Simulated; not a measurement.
Task: Coulomb parameter of the 5f shell of the americium ion Am3+ in the model configuration [Rn] 5f4 7p2, as a second difference U = [E(n + 0.25) + E(n - 0.25) - 2 E(n)] / (0.25)^2 with all orbitals relaxed. "Bare": the charge of the atom changes with n. "Screened": the 7p shell takes up the change at fixed total charge, which measures U(5f,5f) + U(7p,7p) - 2 U(5f,7p). Calculated with a radial shooting solver on a logarithmic mesh with Libxc functionals: scalar-relativistic Kohn-Sham, PBE, spin-unpolarised, spherical densities, point nucleus. Estimate both.

Result: U(bare) = 15.464 eV, U(screened by 7p) = 5.999 eV, against the Slater integral F0(5f,5f) = 21.504 eV with frozen orbitals.

Time and hardware: 5 timed runs behind this needed 0.19 to 0.2 s of wall time each (median 0.19 s), on one thread (processor not recorded).
